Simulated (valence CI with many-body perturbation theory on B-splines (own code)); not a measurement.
## Ra15+: calculated level list

Method: configuration interaction combined with many-body perturbation theory (CI+MBPT): five valence electrons over a frozen Dirac-Fock core [Xe] 4f14, a basis of 7 s, 7 p, 8 d, 6 f, 4 g, 1 h functions for each j, with the one-electron correlation potential Σ1, the two-electron term Σ2, the three-electron term Σ3, Breit, model QED; selected CI, second order for the rest (own B-spline code, finite nucleus).

No measured levels were compared; by estimate terms of the open shell hold to 2 to 4 % of their energy, and close levels can change places. Among the levels kept, up to 320 cm⁻¹ of a level comes from second order outside the variational space, and about a tenth of that is noise between levels of different J, which matters for small intervals. The list stops below the first excitations out of the core. Only levels of the ground parity were solved; by the run's estimate the other parity begins above the list, which can be wrong where configurations are misplaced.

Levels 1 to 37 of 37, with energies above the lowest level, (5d3/2^4 5d5/2) J=5/2. "Leading %" is the weight of the configuration and term that name the level; weights of strongly mixed levels are sums over their largest components and can fall short. In the jj column 3d3/2^4 stands for four electrons in 3d with j = 3/2. Lifetimes count E1, E2, E3, M1 and M2 decay at the calculated energies, and are blank where another channel may lead or the interval is too uncertain; long ones can be off by a factor of two.

```tsv
No.	Configuration	Term	J	E (eV)	Leading %	Leading jj	Second component	Lifetime
1	5d5	4P	5/2	0.000	30	5d3/2^4 5d5/2 (83 %)	25 % 5d5 6S	
2	5d5	6S	5/2	4.538	38	5d3/2^3 5d5/2^2 (75 %)	23 % 5d5 2F	526 μs
3	5d5	4G	7/2	6.849	38	5d3/2^3 5d5/2^2 (97 %)	22 % 5d5 4D	868 μs
4	5d5	4D	3/2	7.075	43	5d3/2^3 5d5/2^2 (96 %)	31 % 5d5 4P	311 μs
5	5d5	4G	11/2	7.364	42	5d3/2^3 5d5/2^2 (96 %)	37 % 5d5 2H	
6	5d5	4G	9/2	7.989	41	5d3/2^3 5d5/2^2 (91 %)	23 % 5d5 2G	75.9 ms
7	5d5	4D	5/2	8.338	36	5d3/2^3 5d5/2^2 (82 %)	19 % 5d5 2D	1.98 ms
8	5d5	4P	1/2	8.723	50	5d3/2^3 5d5/2^2 (82 %)	23 % 5d5 4D	13.3 ms
9	5d5	2F	7/2	9.458	37	5d3/2^3 5d5/2^2 (93 %)	28 % 5d5 2G	7.82 ms
10	5d5	2D	5/2	11.445	33	5d3/2^2 5d5/2^3 (74 %)	21 % 5d5 4G	180 μs
11	5d5	2D	3/2	11.743	53	5d3/2^3 5d5/2^2 (73 %)	26 % 5d5 4F	1.35 ms
12	5d5	4D	7/2	12.646	51	5d3/2^2 5d5/2^3 (96 %)	36 % 5d5 4G	371 μs
13	5d5	2I	11/2	13.017	53	5d3/2^2 5d5/2^3 (96 %)	43 % 5d5 4G	524 μs
14	5d5	4G	9/2	13.335	51	5d3/2^2 5d5/2^3 (91 %)	40 % 5d5 2G	542 μs
15	5d5	4D	1/2	13.642	73	5d3/2^2 5d5/2^3 (94 %)	13 % 5d5 2S	295 μs
16	5d5	2I	13/2	14.144	99	5d3/2^2 5d5/2^3 (99 %)		2.41 ms
17	5d5	4P	3/2	14.144	52	5d3/2^2 5d5/2^3 (94 %)	32 % 5d5 4F	160 μs
18	5d5	2F	5/2	14.401	41	5d3/2^2 5d5/2^3 (92 %)	26 % 5d5 4D	311 μs
19	5d5	2H	9/2	15.612	51	5d3/2^2 5d5/2^3 (99 %)	47 % 5d5 4F	220 μs
20	5d5	2G	7/2	15.887	61	5d3/2^2 5d5/2^3 (98 %)	34 % 5d5 2F	863 μs
21	5d5	4F	5/2	16.096	60	5d3/2^2 5d5/2^3 (95 %)	24 % 5d5 2D	234 μs
22	5d5	2D	3/2	16.569	88	5d3/2^2 5d5/2^3 (74 %)	4 % 5d5 4D	545 μs
23	5d5	2S	1/2	17.283	37	5d3/2^2 5d5/2^3 (70 %)	33 % 5d5 4P	258 μs
24	5d5	2G	7/2	17.398	41	5d3/2^2 5d5/2^3 (90 %)	40 % 5d5 2F	373 μs
25	5d5	2G	9/2	18.824	70	5d3/2^2 5d5/2^3 (90 %)	16 % 5d5 2H	614 μs
26	5d5	4P	5/2	19.386	36	5d3/2 5d5/2^4 (87 %)	24 % 5d5 2F	95.1 μs
27	5d5	4F	7/2	20.990	31	5d3/2 5d5/2^4 (97 %)	31 % 5d5 2F	139 μs
28	5d5	2D	3/2	21.380	45	5d3/2^2 5d5/2^3 (61 %)	35 % 5d5 2P	229 μs
29	5d5	2H	11/2	21.575	59	5d3/2 5d5/2^4 (98 %)	26 % 5d5 2I	162 μs
30	5d5	2D	5/2	21.758	67	5d3/2^2 5d5/2^3 (68 %)	21 % 5d5 2F	219 μs
31	5d5	2P	3/2	21.775	42	5d3/2 5d5/2^4 (56 %)	18 % 5d5 4F	147 μs
32	5d5	2G	9/2	22.835	65	5d3/2 5d5/2^4 (88 %)	14 % 5d5 2H	202 μs
33	5d5	2D	5/2	23.614	67	5d3/2 5d5/2^4 (68 %)	22 % 5d5 2F	176 μs
34	5d5	2G	7/2	24.073	61	5d3/2 5d5/2^4 (92 %)	30 % 5d5 2F	195 μs
35	5d5	2P	1/2	25.707	64	5d3/2 5d5/2^4 (81 %)	28 % 5d5 2S	179 μs
36	5d5	2D	3/2	28.468	76	5d3/2 5d5/2^4 (90 %)	17 % 5d5 2P	118 μs
37	5d5	2D	5/2	29.684	53	5d5/2^5 (83 %)	19 % 5d5 2F	70.7 μs
```

Where two levels of one J and parity lie close, their mixing, g and order are uncertain.

The ionisation energy to 5d4 3P_0 of the next ion comes out as 324.73 eV (NIST: 324 ± 3 eV (theoretical)). All 37 levels together are meant to be complete up to 64.804 eV.

Timing: the run behind this took 6.5 min on one thread of Intel Xeon 6975P-C (Granite Rapids). The host was shared with other jobs.
